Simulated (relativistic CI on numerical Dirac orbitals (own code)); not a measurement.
**Calculated levels, Lv108+**

Computed by Dirac-Coulomb-Breit CI, separate exchange-only KLI orbitals for each configuration, model QED (radiative potential, 1s self-energy scaled to tabulated hydrogen-like ionisation energies up to Z = 110 and extrapolated), unscaled Slater integrals (own radial code, finite nucleus).

Configuration list (outside the closed core 1s2): 2s²2p⁴, 2s2p⁵, 2p⁶, 2s²2p³3s, 2s²2p³3p, 2s²2p³3d, 2p⁵3s, 2s2p⁴3s, 2p⁵3p, 2s²2p³4s, 2s²2p³4p, 2s²2p²3s², 2p⁵3d, 2s2p⁴3p, 2s²2p³4d, 2s²2p³4f. Levels of other configurations are missing.

The lowest level is 2s²2p⁴ ³P2, with 67 % of that term; Hund's rules for 2s²2p⁴ give ³P with J = 2, in agreement.

```csv
No.,Configuration,Term,J,E (eV),%,Next component (%),Lifetime (s),jj configuration (%)
1,2s²2p⁴,³P,2,0.0,67,33 ¹D,,2p3/2^2 (100)
2,2s²2p⁴,¹S,0,126.2,66,34 ³P,2.28e-03,2p3/2^2 (100)
3,2s²2p⁴,³P,1,13635.6,100,,4.59e-14,2p1/2 2p3/2^3 (100)
4,2s²2p⁴,¹D,2,13642.3,67,33 ³P,9.76e-14,2p1/2 2p3/2^3 (100)
5,2s2p⁵,³P°,2,14340.3,100,,6.78e-16,2s 2p3/2^3 (100)
6,2s2p⁵,¹P°,1,14517.0,66,34 ³P°,2.84e-16,2s 2p3/2^3 (100)
7,2s²2p³3s,³P°,2,19745.3,50,23 ⁵S°,7.56e-16,2p3/2 3s (100)
8,2s²2p³3s,¹P°,1,19764.2,33,28 ³D°,3.25e-16,2p3/2 3s (100)
9,2s²2p³3p,³D,2,19960.9,26,22 ¹D,3.27e-14,2p3/2 3p1/2 (100)
10,2s²2p³3p,³P,1,19964.7,33,19 ⁵P,4.25e-14,2p3/2 3p1/2 (100)
11,2s²2p³3p,³D,3,23908.1,52,23 ⁵P,4.00e-15,2p3/2 3p3/2 (100)
12,2s²2p³3p,³P,1,23911.2,34,29 ¹P,4.01e-15,2p3/2 3p3/2 (100)
13,2s²2p³3p,³P,2,23967.9,46,22 ¹D,3.98e-15,2p3/2 3p3/2 (100)
14,2s²2p³3p,³P,0,24022.9,67,33 ¹S,3.42e-15,2p3/2 3p3/2 (100)
15,2s²2p³3d,³D°,2,24112.8,33,28 ³F°,7.48e-16,2p3/2 3d3/2 (100)
16,2s²2p³3d,³F°,3,24122.2,27,24 ¹F°,1.50e-15,2p3/2 3d3/2 (100)
17,2s²2p³3d,³D°,1,24134.3,37,27 ³P°,3.45e-16,2p3/2 3d3/2 (100)
18,2s²2p³3d,³P°,0,24154.0,66,23 ⁵D°,5.61e-15,2p3/2 3d3/2 (100)
19,2s²2p³3d,³F°,4,24834.7,53,23 ⁵D°,1.71e-13,2p3/2 3d5/2 (100)
20,2s²2p³3d,³D°,2,24856.7,33,28 ³P°,1.50e-16,2p3/2 3d5/2 (100)
21,2s²2p³3d,³D°,3,24878.1,49,20 ¹F°,6.63e-17,2p3/2 3d5/2 (100)
22,2s²2p³3d,¹P°,1,24908.1,31,30 ³D°,9.75e-17,2p3/2 3d5/2 (100)
23,2s²2p⁴,³P,0,27451.3,66,33 ¹S,1.38e-14,2p3/2^4 (99)
24,2s2p⁵,³P°,0,28055.0,100,,3.33e-16,2s 2p1/2 2p3/2^4 (100)
25,2s2p⁵,³P°,1,28092.1,66,34 ¹P°,3.28e-16,2s 2p1/2 2p3/2^4 (100)
26,2p⁶,¹S,0,28954.4,99,,1.67e-16,closed (99)
27,2s²2p³4s,³P°,2,30746.5,50,23 ⁵S°,7.68e-16,2p3/2 4s (100)
28,2s²2p³4s,¹P°,1,30752.7,33,28 ³D°,5.20e-16,2p3/2 4s (100)
29,2s²2p³4p,³D,2,30831.4,26,22 ¹D,9.39e-16,2p3/2 4p1/2 (100)
30,2s²2p³4p,³P,1,30833.1,33,19 ⁵P,9.34e-16,2p3/2 4p1/2 (100)
```

Energies count from the lowest computed level; ° marks odd parity; lifetimes are radiative, by E1, M1, E2, M2 decay to levels of this space only. Filled j subshells are mostly left out of the jj labels.

The mean weight of the leading LS term, summed over parents, in these 30 levels is 54 %, and that of the leading jj configuration (from the same eigenvectors) 100 %, so jj coupling describes them better and the LS labels are nominal.

At this charge energies of transitions that change n are usually good to better than 1 %, and those within a shell (Δn = 0) to a few per cent.

LS names give the leading component of a level, which can be under half, so a name can repeat, a term be missing and a line seem to break the LS rules.

Time and hardware: the calculation behind this took 2.5 s on one thread (processor not recorded).
